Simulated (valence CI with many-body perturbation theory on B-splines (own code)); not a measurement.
# Forbidden lines of Ac²⁵⁺

Level of theory: relativistic CI+MBPT: four valence electrons over a frozen Dirac-Fock core [Kr] 4d10 4f14, a basis of 11 s, 11 p, 10 d, 8 f, 5 g, 2 h functions for each j, with the one-electron correlation potential Σ1 (screened to all orders), the two-electron term Σ2, the three-electron term Σ3, Breit, model QED; selected single and double excitations, second order for the rest, scaled by the run's own slope (own B-spline code, finite nucleus).

No measured spectrum was set against this ion. As an estimate, levels hold to about 250 cm⁻¹ or 0.2 % of their energy and the worst to 1 %, as in measured heavy ions of charge 2 to 7. The list stops below the first excitations out of the core.

Lines 1 to 8 of 8 in falling wavelength, among levels below 124.78 eV, chosen from the decays that carry over 1 % of a level's rate. Wavelengths and rates use the calculated energies, so an error of 2000 cm⁻¹ moves a line at 230.3 Å by 0.46 % and its rate by three times that or more. Electric multipoles are in the length gauge with retardation, E1 and E2 with the static RPA response of the core. M1 uses the relativistic operator with retardation. Weak lines are less certain than strong ones. Lines between different terms over intervals too small for the method are left out, as are lines whose strength nearly cancels.

Levels are named by their leading jj configuration (3d3/2^4 stands for four electrons in 3d with j = 3/2), which in mixed levels can hold well under half, so a name can repeat and another be missing.

| λ vac (Å) | Upper | Lower | Type | A (s⁻¹) | Branch % |
| --- | --- | --- | --- | --- | --- |
| 238.8 | (5s^2 5p1/2 5p3/2) J=1 | (5s^2 5p1/2^2) J=0 | M1 | 8.89e+05 | 100.0 |
| 230.3 | (5s^2 5p3/2^2) J=2 | (5s^2 5p1/2 5p3/2) J=2 | M1 | 7.34e+05 | 42.9 |
| 230.3 | (5s^2 5p3/2^2) J=2 | (5s^2 5p1/2 5p3/2) J=2 | E2 | 1.43e+05 | 8.4 |
| 228.2 | (5s^2 5p1/2 5p3/2) J=2 | (5s^2 5p1/2^2) J=0 | E2 | 7.77e+04 | 100.0 |
| 220.4 | (5s^2 5p3/2^2) J=2 | (5s^2 5p1/2 5p3/2) J=1 | M1 | 7.64e+05 | 44.6 |
| 220.4 | (5s^2 5p3/2^2) J=2 | (5s^2 5p1/2 5p3/2) J=1 | E2 | 7.00e+04 | 4.1 |
| 209.8 | (5s^2 5p3/2^2) J=0 | (5s^2 5p1/2 5p3/2) J=2 | E2 | 3.05e+05 | 14.0 |
| 201.5 | (5s^2 5p3/2^2) J=0 | (5s^2 5p1/2 5p3/2) J=1 | M1 | 1.87e+06 | 86.0 |

Time and hardware: a run of the calculation behind this took 1.8 min of wall time on one thread of Arm Neoverse V1. The host was shared with other jobs.
